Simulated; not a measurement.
Calculated with an electronic-structure code (gas phase, PBE0-D4/def2-TZVP geometries, no zero-point term in ΔE). CBS: MP2 limit from def2 TZ/QZ plus the TZ coupled-cluster correction, frozen cores. This one scheme is used for every species, atoms too. DFT in def2-TZVPP. HSE06 is defined as in plane-wave codes. Open shells (•) are unrestricted, without spin–orbit coupling. Spin–orbit coupling would lower the free atoms: a little for Cl.

`C#C[SiH](Cl)Cl` → Cl• + `C#C[SiH]Cl`•  (homolysis of the Cl–Si bond)

`C#C[SiH](Cl)Cl`:

```xyz
7

C     0.039    0.678   -1.893
C     0.002    0.241   -0.771
Si   -0.065   -0.439    0.903
Cl    1.816   -0.482    1.684
Cl   -1.256    0.742    2.058
H     0.073    1.067   -2.886
H    -0.609   -1.806    0.906
```

`C#C[SiH]Cl`•:

```xyz
6

C    -0.365    0.008   -1.732
C    -0.015    0.053   -0.575
Si    0.691    0.118    1.083
Cl    0.096   -1.505    2.185
H    -0.689   -0.031   -2.747
H     0.282    1.357    1.787
```

```
     level  ΔE (kJ/mol)
r2SCANh-D4        454.1
  HSE06-D4        458.3
```

Task: What does CCSD(T)/CBS give? (An estimate is asked.)

Result: Computed: +476.0 kJ/mol. The listed levels differ from it by -21.9, -17.7 kJ/mol.

Task: What do rigid-rotor, harmonic-oscillator terms from PBE0-D4/def2-TZVP frequencies (298.15 K, 1 bar) make of the CCSD(T)/CBS value? (Best estimate.)

Result: The calculation gave: ΔZPE = -8.4 kJ/mol, ΔH = +470.6 kJ/mol, ΔS = 140 J/(mol·K), ΔG = +428.8 kJ/mol. Open shells count their whole term as degenerate.

Largest T1 diagnostic among the species: 0.024.

The D4 term adds +10.9 kJ/mol with B3LYP and +5.8 kJ/mol with PBE0; it sums over pairs of atoms, weighted by their polarisabilities, and B3LYP, whose exchange is more repulsive, gets the larger term. At CCSD(T), def2-SVP lies −46.5 kJ/mol from the extrapolated value and def2-TZVPP −18.8 kJ/mol: correlation converges slowly with the basis, and small sets miss more of it in the bonded molecule than in its fragments.

B3LYP here is the variant with VWN-RPA as its local correlation; programs differ in this.

CCSD(T)/CBS has its own doubt, a few kJ/mol and more with outer-core shells, so smaller differences from it don't rank the levels.

Wall times of runs on species here (6 to 7 atoms): CCSD(T)/def2-SVP single point (2 runs), 6.5 to 9.5 s each; PBE0-D4/def2-TZVPP single point (2 runs), 8 to 8.5 s each; HSE06-D4/def2-TZVPP single point, 9.5 s; PBE0-D4/def2-TZVP relaxation (2 runs), 54 to 58 s each; CCSD(T)/def2-TZVPP single point (2 runs), 3.1 to 3.6 min each; PBE0-D4/def2-TZVP vibrational analysis (2 runs), 2.8 to 4.8 min each. They ran on 2 threads (processor not recorded). The program was a development build.
